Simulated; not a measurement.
Rf IV, 101 electrons, occupied as [Rn] 5f14 7s1. Method: Dirac Kohn-Sham, SOGGA, spin-unpolarised, spherical densities, finite nucleus; Fermi nuclear charge, rms radius 5.95 fm (estimated from 0.836 A^(1/3) + 0.57 fm); computed with a radial shooting solver on a logarithmic mesh with Libxc functionals.

Radial electron density D(r) = 4 pi r^2 rho(r):

| r (bohr) | D(r) (e/bohr) |
|---|---|
| 0.002655 | 118.6 |
| 0.003628 | 145.9 |
| 0.004956 | 167.2 |
| 0.006716 | 175.6 |
| 0.009176 | 168.7 |
| 0.01254 | 154.2 |
| 0.01713 | 152.6 |
| 0.0234 | 177.3 |
| 0.03171 | 205.0 |
| 0.04332 | 196.2 |
| 0.05918 | 170.3 |
| 0.08085 | 191.5 |
| 0.1096 | 202.6 |
| 0.1497 | 148.7 |
| 0.2045 | 148.4 |
| 0.2794 | 143.3 |
| 0.3786 | 76.10 |
| 0.5173 | 58.92 |
| 0.7067 | 50.15 |
| 0.9654 | 29.30 |
| 1.308 | 14.97 |
| 1.787 | 5.336 |
| 2.442 | 1.405 |
| 3.336 | 0.3639 |
| 4.521 | 0.05690 |
| 6.177 | 0.002311 |

D(r) has 5 maxima, at r = 0.00682, 0.0349, 0.0995, 0.238, 0.543 bohr, and minima at 0.0151, 0.0616, 0.173, 0.489 bohr, inside which lie 2.16, 10.75, 30.34, 63.99 electrons.

The calculation behind this took 0.2 s on one thread (processor not recorded).
